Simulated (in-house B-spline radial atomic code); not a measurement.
A calculation on the thorium ion Th⁸⁰⁺: its settings, and results tabulated from the run. Method: scalar-relativistic (X2C) B3LYP, spin-polarised, spherical fractional occupations, Fermi nucleus of rms radius 5.7848 fm. Calculated with an all-electron radial atomic-structure program (B-spline basis).

Command:
```bash
python run_scf.py task.json out
```
Settings (nuclear radius in fm, mass in u):
```
Z                90
configuration    [He] 2s2 2p6
hamiltonian      x2c
method           b3lyp
spin_polarised   True
nucleus          fermi
rms_radius       5.7848
atomic_mass      232.03805
speed_of_light   137.035999084
```

Output (hartree, bohr):
```
 radial grid: 50 intervals, B-splines of order 8, outer radius 0.4957 bohr

 iter        energy (Eh)    residual
    1      -17186.150832    9.72e+00
    2      -17211.677317    4.35e-01
    3      -17211.716219    2.08e-01
    4      -17211.725091    9.91e-02
    5      -17211.727705    4.54e-03
    6      -17211.727710    2.88e-06
    7      -17211.727710    2.29e-08

 total energy                    -17211.72771
 kinetic                           22078.3257
 electron-nucleus                 -40168.2779
 Hartree                            1065.5230
 exact exchange                      -37.0898
 exchange-correlation               -150.2088

 orbital      occ     eigenvalue          <r>       <r^2>       <1/r>       r_max
 1s up      1.000     -4331.3405    0.0131591 0.000249226       135.5    0.007381
 1s down    1.000     -4331.3405    0.0131591 0.000249226       135.5    0.007381
 2s up      1.000     -1031.9579    0.0573801  0.00396408     32.8342     0.04935
 2s down    1.000     -1031.9579    0.0573801  0.00396408     32.8342     0.04935
 2p up      3.000      -916.6812     0.053026  0.00344832     24.4267     0.04112
 2p down    3.000      -916.6812     0.053026  0.00344832     24.4267     0.04112
```

Cost of the run: 0.17 s on 1 thread of Arm Neoverse V1, on a shared host.

One-electron X2C: radii and densities carry no picture-change correction, so inner-shell <1/r> comes out high (for 1s by about 2 % at Z = 33, 5 % at 54, 10 % at 75, 30 % at 118) and <r> low.
